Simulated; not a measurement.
`OC[SiH](O)F` + `C[SiH](O)O` → `C[Si@H](O)O[Si@@H](O)F` + CH₃OH  (ligand exchange at the Si–C bond)

Program: an electronic-structure code. Geometries: PBE0-D4/def2-TZVP. ΔE: electronic, gas phase. CBS: MP2 limit from def2 TZ/QZ plus the TZ coupled-cluster correction, frozen cores. This one scheme is used for every species. Functionals use def2-TZVPP. Each species was taken in one conformer, which may not be the lowest.

CCSD(T)/CBS gives -1.60 eV.

Q: Another level gave -1.55 eV. Which?
A. PBE0/def2-TZVPP
B. MP2/def2-TZVPP
C. PBE-D4/def2-TZVPP
D. r2SCAN/def2-TZVPP

A: D. r2SCAN -1.55, MP2/def2-TZVPP -1.61, PBE0 -1.48, PBE-D4 -1.42 eV.

Largest T1 diagnostic among the species: 0.012.

In def2-TZVPP, CCSD(T) changes the Hartree–Fock value by +0.18 eV (the triples alone add +0.02 eV) and MP2 changes it by +0.16 eV. From PBE to PBE0 (25 % exact exchange), in def2-TZVPP and without D4, ΔE moves by −0.10 eV.

CCSD(T)/CBS has its own doubt, a few kJ/mol and more with outer-core shells, so smaller differences from it don't rank the levels.

Wall times of runs on species here: PBE0-D4/def2-TZVP vibrational analysis (3 runs), 29 s to 1.9 min each. They ran on 2 to 4 threads (processor not recorded). Development build of the program.
